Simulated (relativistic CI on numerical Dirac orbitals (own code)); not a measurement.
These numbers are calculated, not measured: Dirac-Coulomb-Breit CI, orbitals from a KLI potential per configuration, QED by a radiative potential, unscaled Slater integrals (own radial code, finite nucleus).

CI space (outside the closed core [Ar] 3d10): 4s²4p⁶4d¹⁰4f¹¹, 4s²4p⁶4d⁹4f¹², 4s²4p⁶4d¹⁰4f¹⁰5s, 4s²4p⁶4d⁸4f¹³, 4s²4p⁶4d¹⁰4f⁹5s², 4s²4p⁵4d¹⁰4f¹², 4s²4p⁶4d¹⁰4f¹⁰5p, 4s²4p⁶4d¹⁰4f⁹5s5p, 4s²4p⁶4d⁹4f¹¹5s, 4s²4p⁶4d¹⁰4f¹⁰5d, 4s²4p⁴4d¹⁰4f¹³, 4s²4p⁶4d¹⁰4f⁹5p², 4s²4p⁶4d⁹4f¹⁰5s², 4s4p⁶4d¹⁰4f¹², 4s²4p⁵4d⁹4f¹³, 4s²4p⁶4d¹⁰4f¹⁰6s, 4p⁶4d¹⁰4f¹³, 4s4p⁶4d⁹4f¹³, 4s4p⁵4d¹⁰4f¹³, 4s4p⁶4d¹⁰4f¹¹5s, 4p⁶4d¹⁰4f¹²5s, 4p⁶4d¹⁰4f¹²5p. Levels of other configurations are missing.

At this charge energies of transitions that change n are usually good to better than 1 %, and those within a shell (Δn = 0) to a few per cent.

Outline of the computed level scheme of Db XLIX. Lowest level of each configuration: 4s²4p⁶4d¹⁰4f¹¹ ⁴I°15/2 at 0.000 eV; 4s²4p⁶4d¹⁰4f¹⁰5s ⁶I17/2 at 389.656 eV.

LS names give the leading component of a level, which can be under half, so a name can repeat, a term be missing and a line seem to break the LS rules.

The run behind this took 22 s of wall time on one thread (processor not recorded).
